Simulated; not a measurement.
Highest harmonic wavenumber: PBE against PBE0 for 6 species with C–H bonds (cm⁻¹; each level at its own relaxed geometries; where no basis is named, def2-TZVP with def2 ECPs; DFT functionals carry a dispersion term only where D3 is named).

```
species                                                      quantity   PBE
-------------------------------------------------------  ------------  ----
Sn(Me)4 (SMILES [CH3][Sn]([CH3])([CH3])[CH3]), singlet   highest mode  3073
Sn(Me)Cl3, singlet                                       highest mode  3114
Sn(Me)2Cl2 (SMILES [CH3][Sn]([CH3])([Cl])[Cl]), singlet  highest mode  3105
Sb(Me)3, singlet                                         highest mode  3077
dimethyl telluride (SMILES C[Te]C), singlet              highest mode  3100
[C2H5Te]+ (SMILES [CH2+][Te]C), singlet                  highest mode  3190
```

Predict the sign and size of the difference between PBE and PBE0 for these rows.

Over these rows PBE lies above PBE0 in 0 and below it in 6. Mean signed difference -78.8 cm⁻¹ (median -79.0), mean absolute 78.8 cm⁻¹. Range: -83 ([C2H5Te]+, singlet) to -75 (Sn(Me)Cl3, singlet); nearest: Sn(Me)Cl3, singlet.

```csv
species,quantity,PBE,PBE0,PBE − PBE0
"[C2H5Te]+, singlet",highest mode,3190,3272,-83
"dimethyl telluride (SMILES C[Te]C), singlet",highest mode,3100,3181,-81
"Sb(Me)3, singlet",highest mode,3077,3156,-80
"Sn(Me)4 (SMILES [CH3][Sn]([CH3])([CH3])[CH3]), singlet",highest mode,3073,3151,-78
"Sn(Me)2Cl2 (SMILES [CH3][Sn]([CH3])([Cl])[Cl]), singlet",highest mode,3105,3181,-76
"Sn(Me)Cl3, singlet",highest mode,3114,3189,-75
```

Modes are matched by rank, not by symmetry. PBE0 is itself an approximate functional, so these are differences between two approximations. How the rows were picked: each rests on the lowest structure that PBE0 found for a species, here main-group singlets alone with hydrogen on one element at most, and only if it has the bonds drawn (isomer and cluster sets apart). 6 such values of this class stand on points that pass the checks (modes over 15 cm⁻¹, clear bonding, no singlet with degenerate open orbitals and, where defined, T1 under 0.022 for singlets or 0.03 for open shells and <S²> within 0.1 of the pure value); species with a large T1 in CCSD(T) are not taken. For 6 of them PBE reaches like points (same bonds, angles within 12°, torsions within 30°, angle sums at three-coordinate atoms within 8°) that pass too. All of them are shown. Differences are taken before rounding.

In all rows spin–orbit coupling is left out, which matters for heavy atoms.
